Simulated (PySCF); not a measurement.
## Cost against result

Saddle point of C$_{2}$H$_{9}$NSi, singlet (C₂H₉NSi (C[SiH](C)N) → C₂H₆Si (C[Si]C) + NH₃ (still joined by a long Si–N bond); bonds formed: N2–H3; bonds broken: Si1–H3; bonds weakened to dative contacts: Si1–N2), PBE0-D4/def2-TZVP structure:

Si1  (0.260, -0.547, -0.445)
N2  (1.598, 0.659, 0.173)
H3  (1.815, -0.198, -0.835)
C4  (-0.577, -1.265, 1.085)
C5  (-0.944, 0.696, -1.188)
H6  (1.506, 1.670, 0.133)
H7  (2.214, 0.364, 0.919)
H8  (-0.932, -0.454, 1.732)
H9  (-1.440, -1.873, 0.797)
H10  (0.097, -1.902, 1.660)
H11  (-1.328, 1.377, -0.419)
H12  (-0.470, 1.288, -1.974)
H13  (-1.799, 0.184, -1.638)
(Å)

Barriers are electronic and count from the start structure reached by relaxing down the imaginary mode.

Computed with PySCF 2.14 with density fitting (its default auxiliary sets; JK sets also for MP2 and CCSD(T)) (basis: as named in each row); correlated methods freeze the cores. B3LYP uses VWN-RPA correlation. Extrapolation: Hartree–Fock as exp(−7.88 √X), correlation as X^−2.97.

Times are rough, for one single point on 4 threads of a shared host (Arm Neoverse V2).

The estimate by CCSD(T) at an estimated basis limit (MP2 extrapolated from triple and quadruple zeta, plus CCSD(T) − MP2 in triple zeta) is 3.324 eV.

| method | basis | time (s) | barrier (eV) | method less estimate |
| --- | --- | --- | --- | --- |
| HF | STO-3G | under 1 | 4.896 | 1.571 |
| B3LYP-D4 | 6-31G | 4 | 2.741 | -0.584 |
| PBE0-D4 | def2-SVP | 6 | 3.074 | -0.250 |
| PBE-D4 | def2-SVP | 7 | 2.762 | -0.563 |
| MP2 | def2-QZVPP | 10 | 3.354 | 0.029 |
| SPW92 | def2-TZVPP | 17 | 2.732 | -0.593 |
| B3LYP-D4 | def2-TZVPP | 19 | 3.232 | -0.092 |
| BHLYP-D4 | def2-TZVPP | 20 | 3.579 | 0.255 |
| PBE0-D4 | def2-TZVPP | 21 | 3.162 | -0.162 |
| PBE-D4 | def2-TZVPP | 22 | 2.860 | -0.464 |
| CCSD(T) | def2-SVP | 52 | 3.286 | -0.038 |
| r2SCAN-D4 | def2-TZVPP | 53 | 3.134 | -0.190 |
| wB97M-V | def2-TZVPP | 290 | 3.315 | -0.010 |
| CCSD(T) | def2-TZVPP | 1300 | 3.344 | 0.020 |

All methods are single points on the PBE0-D4 structures.

The T1 diagnostic stays at or below 0.012. The restricted Hartree–Fock reference is unstable towards an unrestricted one at one or more of these structures.

Losses and insertions of silylenes and their heavier kin drive the gas-phase chemistry of silicon and germanium vapour deposition.
